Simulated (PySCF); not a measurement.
Match the calculated data to a structure.

All candidates are C5H10BNO.

| technique | computed result |
| --- | --- |
| Dipole | 1.45 D [PBE0/def2-SVPD] |
| Rotational structure | rotational constants A, B, C: 2.320, 1.294, 0.892 GHz [PBE0-D3(BJ)/def2-SVP] |
| UV, strongest line | among the 6 lowest singlet transitions: S4 at 6.63 eV (187 nm, f = 0.086) [TDDFT PBE0/def2-SVPD] |
| Polarisability | 88.5 au [PBE0/def2-SVPD] |
| UV, first state | lowest singlet excitation: 5.65 eV (219 nm, f = 0.000) [TDDFT PBE0/def2-SVPD] |

Gas-phase values; electronic properties from PySCF, density fitting. Levels stand in brackets. The structure is a single PBE0-D3(BJ)/def2-SVP conformer in the gas phase; no vibrational or solvent corrections.

Task: Which candidate is it?
A. `[BH3-][NH2+]Cc1ccco1`
B. `CCB(CC)N=C=O`
C. `CC#CB(N)OCC`

Result: C. It is `CC#CB(N)OCC`. Numbering: `[CH3:1][C:2]#[C:3][B:4]([NH2:5])[O:6][CH2:7][CH3:8]`. The optimised geometry has point group C1 and is an asymmetric top.

The others, at the same levels:
- `CCB(CC)N=C=O` fails: its computed lowest singlet excitation is 4.87 eV (254 nm, f = 0.001) (against 5.65 eV), static isotropic polarisability is 86.5 au (against 88.5 au) and rotational constant A is 2.140 GHz (against 2.320 GHz).
- `[BH3-][NH2+]Cc1ccco1` fails: its computed lowest singlet excitation is 5.97 eV (208 nm, f = 0.249) (against 5.65 eV), rotational constant A is 6.397 GHz (against 2.320 GHz) and smallest rotational constant is 0.986 GHz (against 0.892 GHz).

Each candidate is one conformer, not necessarily the lowest. Dipoles, sizes and rotational constants follow the conformer. The torsions of the flexible species, by atom-mapped SMILES:
- `[CH3:1][C:2]#[C:3][B:4]([NH2:5])[O:6][CH2:7][CH3:8]`: C3–B4–O6–C7 -3°, B4–O6–C7–C8 -88°, H–N5–B4–C3 180°, H–N5–B4–C3 -1°
- `[BH3-:1][NH2+:2][CH2:3][c:4]1[cH:5][cH:6][cH:7][o:8]1`: B1–N2–C3–C4 180°, N2–C3–C4–C5 112°

Wall-clock times with 18 atoms in the input: TDDFT PBE0/def2-SVPD (3 runs), 57 s to 3.5 min each; PBE0-D3(BJ)/def2-SVP geometry optimisation (3 runs), 80 s to 2.2 min each. They ran on one thread of various Arm Neoverse and Intel Xeon processors. This isn't a like-for-like benchmark. The hosts were shared, so the times are rough.
